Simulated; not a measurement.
## Nudged elastic band run: CH7BFNOSi

Input:

```yaml
crystal:
  periodic: [false, false, false]
  atoms:
    - { symbol: C, position_ang: [0.197399, -2.404599, 0.464694] }
    - { symbol: Si, position_ang: [0.522232, -0.598942, 0.062829] }
    - { symbol: O, position_ang: [-0.986058, 0.211441, 0.177393] }
    - { symbol: B, position_ang: [-1.106671, 1.563868, -0.108724] }
    - { symbol: "N", position_ang: [-0.028827, 2.421871, -0.526111] }
    - { symbol: F, position_ang: [-2.334061, 2.101173, 0.027236] }
    - { symbol: H, position_ang: [-0.522288, -2.850053, -0.241589] }
    - { symbol: H, position_ang: [-0.212283, -2.521887, 1.481344] }
    - { symbol: H, position_ang: [1.131288, -2.988705, 0.40788] }
    - { symbol: H, position_ang: [1.4895, -0.04026, 1.008166] }
    - { symbol: H, position_ang: [1.086937, -0.479087, -1.282278] }
    - { symbol: H, position_ang: [0.953305, 2.120808, -0.703233] }
    - { symbol: H, position_ang: [-0.170175, 3.429672, -0.752705] }
basis:
  gaussian: { orbitals: STO-3G }
hamiltonian:
  xc: pbe
neb:
  order_check: false
  images: 7
  f_tol: 0.05
  max_iterations: 60
  final_atoms:
    - { symbol: C, position_ang: [0.20108223, -2.40088212, 0.48341903] }
    - { symbol: Si, position_ang: [0.51382512, -0.6077801, 0.02054937] }
    - { symbol: O, position_ang: [-0.99630031, 0.20054455, 0.12819843] }
    - { symbol: B, position_ang: [-1.11167585, 1.55866015, -0.13255863] }
    - { symbol: "N", position_ang: [-0.02541046, 2.42566844, -0.50734474] }
    - { symbol: F, position_ang: [-2.34456292, 2.08985218, -0.02591966] }
    - { symbol: H, position_ang: [-0.52942134, -2.86915091, -0.19656691] }
    - { symbol: H, position_ang: [-0.19083354, -2.48813541, 1.5100944] }
    - { symbol: H, position_ang: [1.13535941, -2.98445709, 0.42833332] }
    - { symbol: H, position_ang: [1.49452036, -0.01825601, 0.93327628] }
    - { symbol: H, position_ang: [1.05691803, -0.52734963, -1.33608406] }
    - { symbol: H, position_ang: [-0.15616454, 3.44484361, -0.68458959] }
    - { symbol: H, position_ang: [0.97296181, 2.14174233, -0.60590525] }
  initial_path:
    images:
      - { positions_ang: [[0.197399, -2.404599, 0.464694], [0.522232, -0.598942, 0.062829], [-0.986058, 0.211441, 0.177393], [-1.106671, 1.563868, -0.108724], [-0.028827, 2.421871, -0.526111], [-2.334061, 2.101173, 0.027236], [-0.522288, -2.850053, -0.241589], [-0.212283, -2.521887, 1.481344], [1.131288, -2.988705, 0.40788], [1.4895, -0.04026, 1.008166], [1.086937, -0.479087, -1.282278], [0.953305, 2.120808, -0.703233], [-0.170175, 3.429672, -0.752705]] }
      - { positions_ang: [[0.16252966, -2.44211291, 0.48813687], [0.52441741, -0.64144388, 0.07466702], [-0.96494495, 0.21360072, 0.11375079], [-0.9062519, 1.55869853, -0.19269503], [-0.32150514, 2.50463218, -0.52568768], [-1.46299483, 1.99566602, -0.07974297], [-0.54124955, -2.86660588, -0.2465651], [-0.28865228, -2.5115105, 1.48157668], [1.08191347, -3.02096487, 0.4817625], [1.46623096, -0.08864732, 1.05821891], [1.13791695, -0.55894141, -1.24389405], [0.48107189, 2.38603121, -0.89548713], [-0.34818367, 3.43689811, -0.49913882]] }
      - { positions_ang: [[0.12766032, -2.47962681, 0.51157974], [0.52660282, -0.68394576, 0.08650503], [-0.9438319, 0.21576044, 0.05010859], [-0.7058328, 1.55352905, -0.27666605], [-0.61418328, 2.58739336, -0.52526437], [-0.59192867, 1.89015904, -0.18672194], [-0.56021111, -2.88315877, -0.25154119], [-0.36502156, -2.50113399, 1.48180936], [1.03253894, -3.05322475, 0.555645], [1.44296192, -0.13703463, 1.10827182], [1.1888969, -0.63879583, -1.2055101], [0.00883877, 2.65125442, -1.08774126], [-0.52619235, 3.44412423, -0.24557264]] }
      - { positions_ang: [[0.09279098, -2.51714072, 0.53502262], [0.52878823, -0.72644764, 0.09834305], [-0.92271885, 0.21792016, -0.01353362], [-0.5054137, 1.54835958, -0.36063708], [-0.90686142, 2.67015454, -0.52484105], [0.2791375, 1.78465205, -0.29370091], [-0.57917266, -2.89971165, -0.25651729], [-0.44139084, -2.49075749, 1.48204204], [0.98316441, -3.08548462, 0.62952749], [1.41969288, -0.18542195, 1.15832473], [1.23987685, -0.71865024, -1.16712615], [-0.46339434, 2.91647763, -1.27999539], [-0.70420102, 3.45135034, 0.00799355]] }
      - { positions_ang: [[0.05792165, -2.55465463, 0.55846549], [0.53097364, -0.76894952, 0.11018107], [-0.9016058, 0.22007988, -0.07717582], [-0.30499461, 1.5431901, -0.4446081], [-1.19953956, 2.75291571, -0.52441773], [1.15020366, 1.67914507, -0.40067987], [-0.59813422, -2.91626454, -0.26149338], [-0.51776012, -2.48038098, 1.48227472], [0.93378987, -3.11774449, 0.70340999], [1.39642384, -0.23380926, 1.20837764], [1.2908568, -0.79850465, -1.1287422], [-0.93562746, 3.18170084, -1.47224952], [-0.88220969, 3.45857646, 0.26155973]] }
      - { positions_ang: [[0.09371179, -2.5162115, 0.53970387], [0.52668651, -0.72865716, 0.08777315], [-0.92527943, 0.21519605, -0.02583226], [-0.50666492, 1.54705761, -0.36659574], [-0.90600729, 2.6711039, -0.52014949], [0.27651202, 1.78182185, -0.30698982], [-0.580956, -2.90448613, -0.24526176], [-0.43602848, -2.48231959, 1.48922964], [0.98418226, -3.08442264, 0.63464082], [1.42094797, -0.17992095, 1.1396023], [1.23237211, -0.7307159, -1.18057767], [-0.74076173, 3.24748653, -1.27533453], [-0.41841682, 3.12936793, 0.04469349]] }
      - { positions_ang: [[0.12950194, -2.47776837, 0.52094226], [0.52239938, -0.68836481, 0.06536522], [-0.94895306, 0.21031222, 0.02551131], [-0.70833523, 1.55092513, -0.28858337], [-0.61247501, 2.58929208, -0.51588124], [-0.59717963, 1.88449863, -0.21329977], [-0.56377778, -2.89270772, -0.22903014], [-0.35429683, -2.4842582, 1.49618456], [1.03457464, -3.05110079, 0.56587165], [1.4454721, -0.12603263, 1.07082696], [1.17388741, -0.66292714, -1.23241313], [-0.545896, 3.31327222, -1.07841955], [0.04537606, 2.8001594, -0.17217276]] }
      - { positions_ang: [[0.16529208, -2.43932525, 0.50218065], [0.51811225, -0.64807245, 0.0429573], [-0.97262668, 0.20542839, 0.07685487], [-0.91000554, 1.55479264, -0.210571], [-0.31894273, 2.50748026, -0.51161299], [-1.47087127, 1.98717541, -0.11960971], [-0.54659956, -2.88092931, -0.21279853], [-0.27256519, -2.4861968, 1.50313948], [1.08496703, -3.01777894, 0.49710249], [1.46999623, -0.07214432, 1.00205162], [1.11540272, -0.59513839, -1.2842486], [-0.35103027, 3.37905792, -0.88150457], [0.50916893, 2.47095086, -0.389039]] }
      - { positions_ang: [[0.20108223, -2.40088212, 0.48341903], [0.51382512, -0.6077801, 0.02054937], [-0.99630031, 0.20054455, 0.12819843], [-1.11167585, 1.55866015, -0.13255863], [-0.02541046, 2.42566844, -0.50734474], [-2.34456292, 2.08985218, -0.02591966], [-0.52942134, -2.86915091, -0.19656691], [-0.19083354, -2.48813541, 1.5100944], [1.13535941, -2.98445709, 0.42833332], [1.49452036, -0.01825601, 0.93327628], [1.05691803, -0.52734963, -1.33608406], [-0.15616454, 3.44484361, -0.68458959], [0.97296181, 2.14174233, -0.60590525]] }
```

Command:

```bash
$ dft run input.yaml --threads 1 --pin off --max-ram 2048MiB --backend cpu --events-out ev --progress --plain --runs-dir out
```

Output, in part (warnings, iteration lines):

```
NEB end point (image 0): max|allowed force component| = 6.721e-3 eV/Å (the criterion of neb.relax_end_points is 1.000e-2)
NEB end point (image 8): max|allowed force component| = 1.608e-2 eV/Å (the criterion of neb.relax_end_points is 1.000e-2)
NEB iter   1: max|band force component| = 2.213e3 eV/Å  barrier→ = 490.6963 eV  barrier← = 490.6963 eV  Δτ_max = 0.2000 Å  (306 SCF iters)
NEB iter   2: max|band force component| = 7.851e2 eV/Å  barrier→ = 195.6630 eV  barrier← = 195.6630 eV  Δτ_max = 0.2000 Å  (254 SCF iters)
NEB iter   3: max|band force component| = 4.550e2 eV/Å  barrier→ = 115.9030 eV  barrier← = 115.9030 eV  Δτ_max = 0.2000 Å  (218 SCF iters)
NEB iter   4: max|band force component| = 1.846e2 eV/Å  barrier→ = 59.7034 eV  barrier← = 59.7034 eV  Δτ_max = 0.1979 Å  (210 SCF iters)
NEB iter   5: max|band force component| = 8.352e1 eV/Å  barrier→ = 34.9655 eV  barrier← = 34.9655 eV  Δτ_max = 0.1972 Å  (211 SCF iters)
NEB iter   6: max|band force component| = 4.271e1 eV/Å  barrier→ = 20.4300 eV  barrier← = 20.4301 eV  Δτ_max = 0.2000 Å  (239 SCF iters)
NEB iter   7: max|band force component| = 5.836e1 eV/Å  barrier→ = 30.3007 eV  barrier← = 30.3008 eV  Δτ_max = 0.0991 Å  (207 SCF iters)
NEB iter   8: max|band force component| = 5.138e1 eV/Å  barrier→ = 24.0533 eV  barrier← = 24.0533 eV  Δτ_max = 0.0986 Å  (205 SCF iters)
NEB iter   9: max|band force component| = 3.507e1 eV/Å  barrier→ = 18.6544 eV  barrier← = 18.6545 eV  Δτ_max = 0.1941 Å  (207 SCF iters)
NEB iter  10: max|band force component| = 1.961e1 eV/Å  barrier→ = 13.2384 eV  barrier← = 13.2385 eV  Δτ_max = 0.1961 Å  (218 SCF iters)
NEB iter  11: max|band force component| = 9.461e0 eV/Å  barrier→ = 10.9508 eV  barrier← = 10.9508 eV  Δτ_max = 0.1981 Å  (215 SCF iters)
NEB iter  12: max|band force component| = 4.000e0 eV/Å  barrier→ = 8.7037 eV  barrier← = 8.7038 eV  Δτ_max = 0.2000 Å  (206 SCF iters)
NEB iter  13: max|band force component| = 3.341e0 eV/Å  barrier→ = 7.9829 eV  barrier← = 7.9829 eV  Δτ_max = 0.1998 Å  (198 SCF iters)
NEB iter  14: max|band force component| = 4.596e0 eV/Å  barrier→ = 8.0439 eV  barrier← = 8.0440 eV  Δτ_max = 0.1005 Å  (208 SCF iters)
NEB iter  15: max|band force component| = 6.013e-1 eV/Å  barrier→ = 7.7752 eV  barrier← = 7.7752 eV  Δτ_max = 0.1999 Å  (194 SCF iters)
NEB iter  16: max|band force component| = 7.236e-1 eV/Å  barrier→ = 7.7317 eV  barrier← = 7.7318 eV  Δτ_max = 0.1006 Å  (203 SCF iters)
NEB iter  17: max|band force component| = 6.685e-1 eV/Å  barrier→ = 7.6821 eV  barrier← = 7.6821 eV  Δτ_max = 0.1009 Å  (187 SCF iters)
NEB iter  18: max|band force component| = 1.644e0 eV/Å  barrier→ = 7.5169 eV  barrier← = 7.5169 eV  Δτ_max = 0.0502 Å  (192 SCF iters)
NEB iter  19: max|band force component| = 1.545e0 eV/Å  barrier→ = 7.3124 eV  barrier← = 7.3125 eV  Δτ_max = 0.1006 Å  (194 SCF iters)
NEB iter  20: max|band force component| = 3.126e0 eV/Å  barrier→ = 7.3297 eV  barrier← = 7.3298 eV  Δτ_max = 0.0501 Å  (192 SCF iters)
NEB iter  21: max|band force component| = 1.151e0 eV/Å  barrier→ = 7.3044 eV  barrier← = 7.3045 eV  Δτ_max = 0.1008 Å  (190 SCF iters)
NEB iter  22: max|band force component| = 1.128e0 eV/Å  barrier→ = 7.2957 eV  barrier← = 7.2957 eV  Δτ_max = 0.1006 Å  (188 SCF iters)
NEB iter  23: max|band force component| = 8.924e-1 eV/Å  barrier→ = 7.2871 eV  barrier← = 7.2872 eV  Δτ_max = 0.1000 Å  (185 SCF iters)
NEB iter  24: max|band force component| = 4.853e-1 eV/Å  barrier→ = 7.2858 eV  barrier← = 7.2858 eV  CI = image 2  Δτ_max = 0.1002 Å  (186 SCF iters)
NEB iter  25: max|band force component| = 3.438e-1 eV/Å  barrier→ = 7.2962 eV  barrier← = 7.2962 eV  CI = image 2  Δτ_max = 0.1007 Å  (185 SCF iters)
NEB iter  26: max|band force component| = 5.172e-1 eV/Å  barrier→ = 7.2841 eV  barrier← = 7.2841 eV  CI = image 2  Δτ_max = 0.0506 Å  (185 SCF iters)
NEB iter  27: max|band force component| = 7.123e-1 eV/Å  barrier→ = 7.2783 eV  barrier← = 7.2783 eV  CI = image 2  Δτ_max = 0.0252 Å  (188 SCF iters)
NEB iter  28: max|band force component| = 7.576e-1 eV/Å  barrier→ = 7.2760 eV  barrier← = 7.2760 eV  CI = image 2  Δτ_max = 0.0251 Å  (191 SCF iters)
NEB iter  29: max|band force component| = 8.599e-1 eV/Å  barrier→ = 7.2737 eV  barrier← = 7.2737 eV  CI = image 2  Δτ_max = 0.0502 Å  (193 SCF iters)
NEB iter  30: max|band force component| = 7.829e-1 eV/Å  barrier→ = 7.2691 eV  barrier← = 7.2692 eV  CI = image 2  Δτ_max = 0.1033 Å  (189 SCF iters)
NEB iter  31: max|band force component| = 9.834e-1 eV/Å  barrier→ = 7.2598 eV  barrier← = 7.2598 eV  CI = image 2  Δτ_max = 0.1002 Å  (184 SCF iters)
NEB iter  32: max|band force component| = 1.165e0 eV/Å  barrier→ = 7.2683 eV  barrier← = 7.2683 eV  CI = image 2  Δτ_max = 0.1003 Å  (185 SCF iters)
NEB iter  33: max|band force component| = 9.652e-1 eV/Å  barrier→ = 7.2762 eV  barrier← = 7.2763 eV  CI = image 2  Δτ_max = 0.1000 Å  (185 SCF iters)
NEB iter  34: max|band force component| = 8.948e-1 eV/Å  barrier→ = 7.2858 eV  barrier← = 7.2858 eV  CI = image 2  Δτ_max = 0.2000 Å  (182 SCF iters)
NEB iter  35: max|band force component| = 1.171e0 eV/Å  barrier→ = 7.2794 eV  barrier← = 7.2794 eV  CI = image 2  Δτ_max = 0.2000 Å  (202 SCF iters)
NEB iter  36: max|band force component| = 1.588e0 eV/Å  barrier→ = 7.2633 eV  barrier← = 7.2633 eV  CI = image 2  Δτ_max = 0.2000 Å  (207 SCF iters)
NEB iter  37: max|band force component| = 2.488e0 eV/Å  barrier→ = 7.2779 eV  barrier← = 7.2779 eV  CI = image 2  Δτ_max = 0.2000 Å  (196 SCF iters)
NEB iter  38: max|band force component| = 2.466e0 eV/Å  barrier→ = 7.2923 eV  barrier← = 7.2923 eV  CI = image 2  Δτ_max = 0.2000 Å  (205 SCF iters)
NEB iter  39: max|band force component| = 3.483e0 eV/Å  barrier→ = 7.2793 eV  barrier← = 7.2794 eV  CI = image 2  Δτ_max = 0.1013 Å  (202 SCF iters)
NEB iter  40: max|band force component| = 1.711e0 eV/Å  barrier→ = 7.2734 eV  barrier← = 7.2734 eV  CI = image 2  Δτ_max = 0.2000 Å  (184 SCF iters)
NEB iter  41: max|band force component| = 9.685e-1 eV/Å  barrier→ = 7.2609 eV  barrier← = 7.2609 eV  CI = image 2  Δτ_max = 0.2000 Å  (207 SCF iters)
NEB iter  42: max|band force component| = 6.916e-1 eV/Å  barrier→ = 7.2504 eV  barrier← = 7.2504 eV  CI = image 2  Δτ_max = 0.1993 Å  (206 SCF iters)
NEB iter  43: max|band force component| = 1.333e0 eV/Å  barrier→ = 7.2670 eV  barrier← = 7.2670 eV  CI = image 2  Δτ_max = 0.1010 Å  (194 SCF iters)
NEB iter  44: max|band force component| = 7.816e-1 eV/Å  barrier→ = 7.2739 eV  barrier← = 7.2740 eV  CI = image 2  Δτ_max = 0.1006 Å  (186 SCF iters)
NEB iter  45: max|band force component| = 7.880e-1 eV/Å  barrier→ = 7.2811 eV  barrier← = 7.2811 eV  CI = image 2  Δτ_max = 0.0501 Å  (181 SCF iters)
NEB iter  46: max|band force component| = 4.254e-1 eV/Å  barrier→ = 7.2840 eV  barrier← = 7.2841 eV  CI = image 2  Δτ_max = 0.0501 Å  (187 SCF iters)
NEB iter  47: max|band force component| = 3.559e-1 eV/Å  barrier→ = 7.2789 eV  barrier← = 7.2789 eV  CI = image 2  Δτ_max = 0.0503 Å  (188 SCF iters)
NEB iter  48: max|band force component| = 3.214e-1 eV/Å  barrier→ = 7.2753 eV  barrier← = 7.2753 eV  CI = image 2  Δτ_max = 0.1007 Å  (189 SCF iters)
NEB iter  49: max|band force component| = 3.995e-1 eV/Å  barrier→ = 7.2710 eV  barrier← = 7.2711 eV  CI = image 2  Δτ_max = 0.1007 Å  (182 SCF iters)
NEB iter  50: max|band force component| = 3.819e-1 eV/Å  barrier→ = 7.2668 eV  barrier← = 7.2668 eV  CI = image 2  Δτ_max = 0.1002 Å  (184 SCF iters)
NEB iter  51: max|band force component| = 3.275e-1 eV/Å  barrier→ = 7.2647 eV  barrier← = 7.2647 eV  CI = image 2  Δτ_max = 0.2000 Å  (181 SCF iters)
NEB iter  52: max|band force component| = 3.340e-1 eV/Å  barrier→ = 7.2566 eV  barrier← = 7.2566 eV  CI = image 2  Δτ_max = 0.1003 Å  (188 SCF iters)
NEB iter  53: max|band force component| = 2.234e-1 eV/Å  barrier→ = 7.2489 eV  barrier← = 7.2489 eV  CI = image 2  Δτ_max = 0.1007 Å  (181 SCF iters)
NEB iter  54: max|band force component| = 2.737e-1 eV/Å  barrier→ = 7.2387 eV  barrier← = 7.2387 eV  CI = image 2  Δτ_max = 0.0501 Å  (176 SCF iters)
NEB iter  55: max|band force component| = 2.698e-1 eV/Å  barrier→ = 7.2346 eV  barrier← = 7.2346 eV  CI = image 2  Δτ_max = 0.0251 Å  (187 SCF iters)
NEB iter  56: max|band force component| = 2.368e-1 eV/Å  barrier→ = 7.2311 eV  barrier← = 7.2311 eV  CI = image 2  Δτ_max = 0.0251 Å  (183 SCF iters)
NEB iter  57: max|band force component| = 2.307e-1 eV/Å  barrier→ = 7.2272 eV  barrier← = 7.2273 eV  CI = image 2  Δτ_max = 0.0502 Å  (185 SCF iters)
NEB iter  58: max|band force component| = 2.279e-1 eV/Å  barrier→ = 7.2190 eV  barrier← = 7.2191 eV  CI = image 2  Δτ_max = 0.1007 Å  (182 SCF iters)
NEB iter  59: max|band force component| = 2.553e-1 eV/Å  barrier→ = 7.2002 eV  barrier← = 7.2002 eV  CI = image 2  Δτ_max = 0.1007 Å  (178 SCF iters)
NEB iter  60: max|band force component| = 3.050e-1 eV/Å  barrier→ = 7.1755 eV  barrier← = 7.1756 eV  CI = image 2  Δτ_max = 0.1006 Å  (180 SCF iters)
Error: NEB band did not converge after 60 iterations: max|band force component| = 3.05e-1 eV/Å (threshold 5.0e-2); raise `neb.max_iterations` in a new run, which can start from the last band evaluated (`neb.initial_path`, with `crystal.atoms` and `neb.final_atoms` set to its first and last images), …
```

The run ended unconverged. The band didn't meet its force threshold, so its energies are provisional: the largest band force was still 0.31 eV/Å, and over the last iterations the top moved between 7.18 and 7.22 eV. Neighbouring images lie up to 4.0 Å apart, so the band is torn or far too coarse. Inner images lie below an end point, which means an intermediate or an end that isn't the lowest structure nearby. Limits of this set-up: minimal basis.

Final band (atoms are numbered from 1 in the order of the input):

| image | path coordinate (Å) | energy (kJ/mol) | angle O3–B4–N5 (°) |
| --- | --- | --- | --- |
| 0 | 0.00 | 0.0 | 125 |
| 1 | 3.96 | 4.8 | 120 |
| 2 | 7.92 | 692.3 | 174 |
| 3 | 10.68 | 120.1 | 135 |
| 4 | 13.46 | -6.4 | 118 |
| 5 | 16.23 | 1.2 | 118 |
| 6 | 19.00 | 306.5 | 120 |
| 7 | 21.78 | 5.4 | 124 |
| 8 | 24.55 | 0.0 | 125 |

The run took 13 min on 1 thread of Intel(R) Xeon(R) Platinum 8488C (Sapphire Rapids), on a shared host, peak memory 0.12 GiB.
